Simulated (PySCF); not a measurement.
Species: Cu(THT)(SiH3), C4H11CuSSi (singlet state).
SMILES: `[SiH3][Cu]<-[S]1CCCC1`

The closed-shell ground state was solved at several levels (PySCF, density fitting, gas phase, non-relativistic). Geometry: PBE0-D3(BJ)/def2-SVP; no solvent, vibrations or thermal averaging.

```
                          level  basis functions  HOMO (eV)  LUMO (eV)  gap (eV)  dipole (D)
            CAM-B3LYP/def2-SVPD              253      -7.19       0.18      7.37        7.66
 PBE0/pcSseg-1 (pcSseg-2 on Cu)              244      -6.02      -0.39      5.63        7.59
B3LYP/pcSseg-1 (pcSseg-2 on Cu)              244      -5.85      -0.59      5.26        7.46
```

(1) What might PBE/pcSseg-1 (pcSseg-2 on Cu) (244 basis functions) give for the same quantities?

(2) Over all these levels, which gives the widest orbital gap and which the narrowest?

(3) In the pcSseg-1 (pcSseg-2 on Cu) basis, how does the gap go with the fixed share of exact exchange?

(4) How far do the dipole and the HOMO energy spread over the levels?

Results:

(1) HOMO -5.04 eV, LUMO -1.33 eV, gap 3.71 eV, dipole 7.16 D.

(2) CAM-B3LYP/def2-SVPD (range-separated hybrid) has the widest, 7.37 eV, and PBE/pcSseg-1 (pcSseg-2 on Cu) (GGA) the narrowest, 3.71 eV. Functional and basis both differ between the two, so the spread mixes both effects.

(3) PBE (0 %) 3.71 eV; B3LYP (20 %) 5.26 eV; PBE0 (25 %) 5.63 eV. Each rise in the share widens the gap here.

(4) The dipole runs from 7.16 to 7.66 D (mean 7.47 D) and the HOMO from -7.19 to -5.04 eV.

Wall times with 18 atoms in the input: B3LYP/pcSseg-1 Cu:pcSseg-2 NMR shielding, 62 s; PBE0/pcSseg-1 Cu:pcSseg-2 NMR shielding, 96 s; PBE/pcSseg-1 Cu:pcSseg-2 NMR shielding, 2.1 min; TDDFT CAM-B3LYP/def2-SVPD, 2.2 min. They ran on one thread of Intel Xeon Platinum 8259CL. Each time covers all that its run computed. The hosts were shared with other jobs, which can slow a run.
